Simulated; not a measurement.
All-electron atom: Pu in [Hg] 5f6 6p4 7s2 6f2 (not the ground configuration).

All-electron calculation, scalar-relativistic Kohn-Sham, PBE, spin-polarised, spherical densities, finite nucleus; open shells are filled with parallel spins first (spin-orbit coupling, left out, can overturn this in heavy ions); Fermi nuclear charge, rms radius 5.8948 fm. Program: a radial shooting solver on a logarithmic mesh with Libxc functionals.

Energy parts (Ry):
part                        energy
total                  -59094.6807
kinetic                 70031.4468
electron-nucleus      -149993.7993
Hartree                 21848.3211
exchange-correlation     -980.6492

Orbitals (lengths in bohr, moments of r in powers of bohr; <r^-3> diverges for s and p1/2; r(max) is where P^2 peaks; r(90%) holds 90 % of the orbital's charge):
orbital	occ.	eigenvalue (Ry)	<r^-3>	r(90%)	r(max)
1s up	1	-8980.778	-	0.0245	0.007817
1s down	1	-8980.772	-	0.0245	0.007817
2s up	1	-1694.079	-	0.0868	0.04673
2s down	1	-1694.075	-	0.0868	0.04673
2p up	3	-1397.964	52070	0.0851	0.04016
2p down	3	-1397.958	52070	0.0851	0.04016
3s up	1	-431.4579	-	0.210	0.1324
3s down	1	-431.4090	-	0.210	0.1324
3p up	3	-349.6386	12740	0.221	0.1357
3p down	3	-349.5873	12740	0.221	0.1357
3d up	5	-280.7185	1388	0.208	0.1110
3d down	5	-280.6779	1388	0.208	0.1110
4s up	1	-112.0292	-	0.442	0.2945
4s down	1	-111.9939	-	0.442	0.2945
4p up	3	-85.30606	3387	0.482	0.3157
4p down	3	-85.27561	3386	0.482	0.3157
4d up	5	-59.13586	337.9	0.512	0.3185
4d down	5	-59.10239	337.9	0.511	0.3186
4f up	7	-31.69913	76.22	0.526	0.2755
4f down	7	-31.64902	76.23	0.526	0.2756
5s up	1	-25.88101	-	0.903	0.6090
5s down	1	-25.71963	-	0.901	0.6082
5p up	3	-17.55508	815.7	1.03	0.6778
5p down	3	-17.34572	824.3	1.02	0.6764
5d up	5	-8.98448	66.54	1.23	0.7643
5d down	5	-8.71700	67.71	1.22	0.7612
6s up	1	-4.79504	-	1.98	1.290
6s down	1	-4.42240	-	2.00	1.287
6p up	3	-2.75290	139.2	2.43	1.532
6p down	1	-2.42551	131.0	2.51	1.544
5f up	6	-1.31574	7.012	2.05	0.9906
5f down	0	-0.98386	7.017	2.14	0.9789
6d up	0	-0.87419	6.842	3.67	2.083
7s up	1	-0.85710	-	4.64	2.978
7s down	1	-0.77832	-	4.83	3.086
6d down	0	-0.69860	5.287	4.01	2.214
7p up	0	-0.44598	20.06	6.20	3.800
7p down	0	-0.39892	18.66	6.43	3.936
6f up	2	-0.04700	0.04957	14.2	8.542

The highest occupied level is 6f up at -0.639 eV. The configuration is held as typed, so some empty levels lie below it. The density falls to 0.001 e/bohr^3 at r = 5.00 bohr. Spin moment in Bohr magnetons: 10. The spin density at the nucleus is -15.13 e/bohr^3 (1s -3.34, 2s -0.69, 3s -14.28, 4s 15.83, 5s -62.22, 6s 15.52, 7s 34.04).

Run time: the run behind this took 0.55 s of wall time on one thread (processor not recorded).
